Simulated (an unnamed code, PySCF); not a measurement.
C2H7AlCl2O2 (SMILES COC.[OH][Al]([Cl])[Cl]), singlet, at a GFN2-xTB geometry (such geometries of metal compounds can be far from the true shape). Base run: PySCF with CASSCF(6,6)/STO-3G.

Input for PySCF:
```python
from pyscf import gto, scf, mcscf
import numpy

mol = gto.Mole()
mol.atom = '''
    Al   -0.048193    0.673108    0.043906
    Cl    2.010357    0.719100   -0.063213
    Cl   -0.941105    0.631349    1.895617
    O    -0.825283    1.460837   -1.183921
    H    -1.340390    2.040487   -1.720608
    C     0.040196   -1.528512   -1.889774
    O    -0.368090   -1.204852   -0.576764
    C    -0.780375   -2.332211    0.167408
    H    -0.792246   -1.961382   -2.452525
    H     0.357899   -0.598420   -2.356258
    H     0.878471   -2.230672   -1.871819
    H     0.037379   -3.053657    0.256902
    H    -1.639536   -2.810167   -0.313601
    H    -1.064287   -1.977781    1.155931
'''
mol.basis = 'sto-3g'
mol.charge = 0
mol.spin = 0
mol.verbose = 4
mol.build()

mf = scf.RHF(mol)
mf.kernel()
mc = mcscf.CASSCF(mf, 6, 6)
mc.fix_spin_(ss=0.0)
mc.kernel()
occ = numpy.linalg.eigvalsh(mc.fcisolver.make_rdm1(mc.ci, mc.ncas, mc.nelecas))[::-1]
ss = mc.fcisolver.spin_square(mc.ci, mc.ncas, mc.nelecas)[0]
print('natural occupations', occ.round(4), ' <S^2>', round(ss, 4))
```

Programs used: unnamed code, PySCF; a row that names a program was run with it.

Variants of this job, named by their change:

| change | ΔE vs base (mEh) | natural occupations | <S^2> of the state | outcome |
|---|---|---|---|---|
| base | 0.000 | 1.99 1.99 1.98 0.02 0.01 0.01 | 0.00 | converged |
| conv_tol = 1e-5 | 0.001 | 1.99 1.99 1.98 0.02 0.01 0.01 | 0.00 | converged |
| fix_spin_ = off | 0.000 | 1.99 1.99 1.98 0.02 0.01 0.01 | 0.00 | converged |
| orbitals = fixed (CASCI); correction = SC-NEVPT2 | -172.2 | 2.00 2.00 2.00 0.00 0.00 0.00 | 0.00 | converged |
| active space = 6 electrons, 7 orbitals | - | - | - | not converged |
| active space = 4 electrons, 3 orbitals | 16.165 | 2.00 1.98 0.02 | 0.00 | converged |
| solver = newton | … | 1.99 1.99 1.98 0.02 0.01 0.01 | 0.00 | converged |
| code = unnamed; correction = SC-NEVPT2, all electrons | -182.3 | - | - | converged |
| code = unnamed | -19.470 | - | - | converged |
| active space = 6 electrons, 5 orbitals | … | … | 0.00 | converged |
| state_average = 2 states | - | - | - | not converged |

**Question.** What belongs in the gaps?

**Answer.** 
- solver = newton, ΔE vs base (mEh): -2.976
- active space = 6 electrons, 5 orbitals, ΔE vs base (mEh): 4.426
- active space = 6 electrons, 5 orbitals, natural occupations: 2.00 1.99 1.98 0.02 0.01

Active orbitals are taken around the Fermi level unless the row says otherwise; CASSCF can end in different local minima, and two programs can end on different orbitals. State-averaged rows give the lowest state.
